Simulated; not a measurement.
Program: an electronic-structure code. Geometries: PBE0-D4/def2-TZVP. ΔE: electronic, gas phase. CCSD(T)/CBS adds triple-zeta CCSD(T) − MP2 to the extrapolated MP2 energy (def2 sets, frozen cores). def2 core potentials past Kr. For Au outer-core shells are correlated without core-valence functions, which leaves a few kJ/mol of doubt a bond. One conformer a species, not always the lowest.

Reaction (substitution at a C–Si bond): `C[Si](C)(N)O` + `[OH][Au]` → `C[O][Au]` + `C[SiH](N)O`

```csv
level,ΔE (kJ/mol)
CCSD(T)/def2-TZVPP,101.4
MP2/def2-QZVPP,113.7
```

Task: What does CCSD(T)/CBS give? (An estimate is asked.)

Result: the program gave: +107.0 kJ/mol. The listed levels differ from it by -5.6, 6.7 kJ/mol.

Largest T1 diagnostic among the species: 0.033, so the coupled-cluster value is less sure than usual.

The D4 term adds +4.1 kJ/mol with B3LYP and +2.6 kJ/mol with PBE0; it sums over pairs of atoms, weighted by their polarisabilities, and B3LYP, whose exchange is more repulsive, gets the larger term. In def2-TZVPP, CCSD(T) changes the Hartree–Fock value by +8.1 kJ/mol (the triples alone add −0.8 kJ/mol) and MP2 changes it by +17.1 kJ/mol.

B3LYP here is the variant with VWN-RPA as its local correlation; programs differ in this.

CCSD(T)/CBS has its own doubt, a few kJ/mol and more with outer-core shells, so smaller differences from it don't rank the levels.

Wall times of runs on species here (3 to 14 atoms): PBE0-D4/def2-TZVPP single point (4 runs), 1.2 to 3.5 s each on 2 threads, plus one NVIDIA H100 GPU for one of the runs; PBE0-D4/def2-TZVP vibrational analysis (3 runs), 13 s to 2.5 min each on 2 threads. The processor was AMD EPYC 7R13 (where recorded). Some hosts and some GPUs were shared, and the program was a development build.
